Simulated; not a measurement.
`C=C([SeH])CN` + `CB(N)Cl` → `CB(Cl)[SeH]` + `C=C(N)CN`  (formal exchange of groups at the Se–C bond)

Computed with an electronic-structure code on PBE0-D4/def2-TZVP structures; ΔE is electronic, products minus reactants. CCSD(T)/CBS is the MP2 limit (def2-TZVPP, def2-QZVPP) plus CCSD(T) − MP2 in def2-TZVPP, frozen cores. This one scheme is used for every species. For Se outer-core shells are correlated without core-valence functions, which leaves a few kJ/mol of doubt a bond. Scalar relativity is left out up to krypton. One conformer a species, not always the lowest.

```tsv
species	HF/def2-TZVPP energy (Eh)
`C=C([SeH])CN`	-2572.00322
`CB(N)Cl`	-579.58313
`CB(Cl)[SeH]`	-2924.33789
`C=C(N)CN`	-227.22802
```

(1) Work out ΔE.

Largest T1 diagnostic among the species: 0.011.

Results:

(1) ΔE = (-2924.33789) + (-227.22802) − (-2572.00322) − (-579.58313) = 0.02044 Eh = +12.8 kcal/mol. CCSD(T)/CBS gives +13.5 kcal/mol.

In def2-TZVPP, CCSD(T) changes the Hartree–Fock value by +1.1 kcal/mol (the triples alone add +0.0 kcal/mol) and MP2 changes it by +1.5 kcal/mol.

Wall-clock times of runs on species here: CCSD(T)/def2-TZVPP single point (4 runs), 10 s to 7.2 min each. They ran on 2 to 4 threads of various AMD EPYC and Arm Neoverse processors, plus one NVIDIA H100 GPU for one of the runs. Shared hosts and GPUs; development build.
